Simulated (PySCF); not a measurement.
Al(F)(Me)2(OH2) (C2H8AlFO), SMILES O.[CH3][Al]([CH3])[F] (of its parts, which are bonded in the computed structure), neutral, multiplicity 1.

Coordinates come from a B3LYP-D3(BJ)/def2-SVP optimisation. The structure was generated by enumeration; whether it is a known compound was not checked.

Two levels are set side by side: PBE/def2-TZVP (PySCF) and PBE0/def2-TZVP (PySCF). Same geometry, gas phase. Differences are taken from unrounded values.

| quantity | PBE |
|---|---|
| orbital gap (eV) | 4.85 |
| highest occupied level (eV) | -5.99 |
| lowest empty level (eV) | -1.15 |
| dipole moment (D) | 3.60 |
| mean polarisability (bohr³) | 58.5 |

**Question.** These are the PBE values. What does PBE0 give? (The exact figures need the calculation; the answer reports its results.)

**Answer.** 
| quantity | PBE0 | PBE minus PBE0 |
|---|---|---|
| orbital gap (eV) | 7.04 | -2.20 |
| highest occupied level (eV) | -7.30 | 1.30 |
| lowest empty level (eV) | -0.26 | -0.89 |
| dipole moment (D) | 3.68 | -0.08 |
| mean polarisability (bohr³) | 55.6 | 3.0 |

PBE's occupied levels lie high since its potential decays too fast outside the molecule; exact exchange lowers them and widens the gap. PBE's more diffuse valence density responds more strongly to a field. Differences between two approximate levels are no errors against the true value.

Rough cost on one machine, each run with all the roots and properties that it gave: PBE0 against PBE within a factor of 2.
